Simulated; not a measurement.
Values are calculated unless marked as measured or tabulated.
The rhodium ion Rh2+, 43 electrons, occupied as [Kr] 4d7.

Level of theory: scalar-relativistic Kohn-Sham, BLYP, spin-polarised, spherical densities, point nucleus; open shells are filled with parallel spins first (spin-orbit coupling, left out, can overturn this in heavy ions) (a radial shooting solver on a logarithmic mesh with Libxc functionals).

Energy parts (Ry):
| part | energy |
|---|---|
| total | -9567.49098 |
| kinetic | 9909.28832 |
| electron-nucleus | -23027.08370 |
| Hartree | 3827.35303 |
| exchange-correlation | -277.04862 |

Orbitals (lengths in bohr, moments of r in powers of bohr):
orbital,occ.,eigenvalue (Ry),<1/r>
1s up,1,-1695.174,47.05
1s down,1,-1695.174,47.05
2s up,1,-247.0974,10.65
2s down,1,-247.0619,10.65
2p up,3,-221.6292,10.32
2p down,3,-221.6023,10.32
3s up,1,-45.40575,3.710
3s down,1,-45.38738,3.709
3p up,3,-37.03811,3.533
3p down,3,-37.01726,3.533
3d up,5,-23.65565,3.307
3d down,5,-23.62338,3.307
4s up,1,-7.66080,1.405
4s down,1,-7.50630,1.409
4p up,3,-5.29443,1.258
4p down,3,-5.13346,1.261
4d up,5,-1.94930,0.9267
4d down,2,-1.79714,0.9160

The highest occupied level is 4d down at -24.451 eV. Summed over all electrons, <r^2> = 30.87 bohr^2, which gives a Langevin (diamagnetic) susceptibility term of -24.4 x 10^-6 cm^3/mol.

Time and hardware: the calculation behind this took 0.16 s of wall time on one thread (processor not recorded).
